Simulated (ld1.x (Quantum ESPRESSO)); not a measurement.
# Transferability test, TM semilocal potential for Po (Z = 84)

ld1.x (Quantum ESPRESSO) 7.5 input, shortened:

```
&input
   title='Po', zed=84., rel=1, dft='PBE', iswitch=3,
   config='[Xe] 4f14 5d10 6s1 6p5'
 /
 &inputp
   pseudotype=1, tm=.true., lloc=0,
   nlcc=.false.
 /
3
6P  2  1   5.00   0.00  1.75  1.75  0.0
5D  3  2  10.00   0.00  1.40  1.40  0.0
6S  1  0   1.00   0.00  1.75  1.75  0.0
 &test
   configts(1)='5d10 6s1 6p5'
 /
```

Energies are relative to the spin-unpolarised reference configuration 5d10 6s1 6p5; without spin polarisation the order of configurations can differ from experiment.

Q: Give the all-electron excitation energy and the error of the potential for: 5d10 6s2 6p4; 5d10 6s2 6p3; 5d10 6s2 6p2; 5d10 6s2 6p3.5; 5d10 6s2 6p0; 5d9 6s2 6p4; 5d10 6s1 6p4.

A:

```json
{"valence configuration": "5d10 6s2 6p4", "charge": "0", "ΔE all-electron (eV)": "-11.456", "error AE − PS (meV)": "+5.8"}
{"valence configuration": "5d10 6s2 6p3", "charge": "+1", "ΔE all-electron (eV)": "-2.247", "error AE − PS (meV)": "-1.9"}
{"valence configuration": "5d10 6s2 6p2", "charge": "+2", "ΔE all-electron (eV)": "14.748", "error AE − PS (meV)": "-3.7"}
{"valence configuration": "5d10 6s2 6p3.5", "charge": "+0.5", "ΔE all-electron (eV)": "-7.770", "error AE − PS (meV)": "+1.6"}
{"valence configuration": "5d10 6s2 6p0", "charge": "+4", "ΔE all-electron (eV)": "74.855", "error AE − PS (meV)": "-1.3"}
{"valence configuration": "5d9 6s2 6p4", "charge": "+1", "ΔE all-electron (eV)": "28.268", "error AE − PS (meV)": "-27"}
{"valence configuration": "5d10 6s1 6p4", "charge": "+1", "ΔE all-electron (eV)": "9.908", "error AE − PS (meV)": "+0.4"}
```

Cost: the run behind this took 5.8 s (wall time) on one thread (processor not recorded).
